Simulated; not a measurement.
Kinetic energies: the exact non-interacting value of the Kohn-Sham orbitals and orbital-free approximations, as 100 (|E| - |E exact|)/|E exact|, negative where the magnitude is too small. Species: Pd [Kr] 4d10; Xe51+ [He] 2s1; Rb [Kr] 5s1; Gd3+ [Xe] 4f7; Ac77+ [Ne] 3s2. Calculated with a radial shooting solver on a logarithmic mesh with Libxc functionals: non-relativistic Kohn-Sham, exchange-only B88, spin-polarised, spherical densities, point nucleus. Every spin shell is full or empty, so the densities are truly spherical. Functionals are evaluated on that one density, not self-consistently.

functional            Pd    Xe51+       Rb     Gd3+    Ac77+
exact (hartree)  4938.02  3225.46  2938.39  10819.7  15802.9
Thomas-Fermi       -5.43    -9.97    -5.82    -4.99    -6.45
von Weizsacker    -57.30    -7.67   -54.08   -61.70   -47.19
TF + vW           +37.28   +82.37   +40.10   +33.31   +46.36
TF + vW/9          -0.68    +0.29    -0.71    -0.74    -0.58
TF + vW/5          +3.11    +8.50    +3.37    +2.67    +4.11
LC94               +0.07    +0.10    +0.05    -0.01    +0.13
revAPBEK           +0.31    +0.85    +0.33    +0.18    +0.49
Perdew 92          -0.67    +0.31    -0.70    -0.73    -0.57
Thakkar            -0.54    +0.27    -0.48    -0.73    -0.27
Pearson            -0.95    -4.12    -1.04    -0.92    -1.31
LKT               +19.80   +54.32   +21.55   +17.38   +25.91
PG1               +15.58   +47.17   +17.01   +13.58   +20.83
DePristo-Kress     -0.08    -0.19    -0.07    -0.20    +0.01

Time and hardware: 5 timed runs behind this took 0.07 to 0.28 s of wall time each (median 0.22 s), on one thread (processor not recorded).
